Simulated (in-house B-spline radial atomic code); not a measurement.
## Db⁹⁸⁺: [He] 2s2 (2p1/2)2 (2p3/2)1

All numbers are computed (Dirac-Hartree-Fock, average of the jj configuration; Fermi nucleus of rms radius 5.95995 fm) with an all-electron radial atomic-structure program (B-spline basis), not measured.

Screening seen three ways: the hydrogenic charge with the same mean radius, Z_r = [3n² - l(l+1)]/(2<r>), the one with the same energy, Z_e = n√(-2ε), and Slater's rules. Values are occupation-weighted means over j. An effective charge above Z reflects the relativistic contraction of the inner shells.

```tsv
shell	electrons	ε (eV)	<r> (bohr)	Z_r	Z_e	Slater
1s	2	-175190	0.01103	135.93	113.47	104.70
2s	2	-43951	0.04451	134.81	113.67	101.90
2p	3	-40710	0.03889	128.57	109.40	101.90
```

The least bound orbital is 2p3/2 at -35380 eV, and it is also the most diffuse (<r> = 0.04653 bohr).

For the 1s electron the small component carries 17.5 % of the norm, the zero-frequency Breit interaction raises the level by 712.1 eV, self-energy by 617.8 eV, and vacuum polarisation lowers it by 191.5 eV.

The run behind this needed 0.19 s on one thread (processor not recorded).
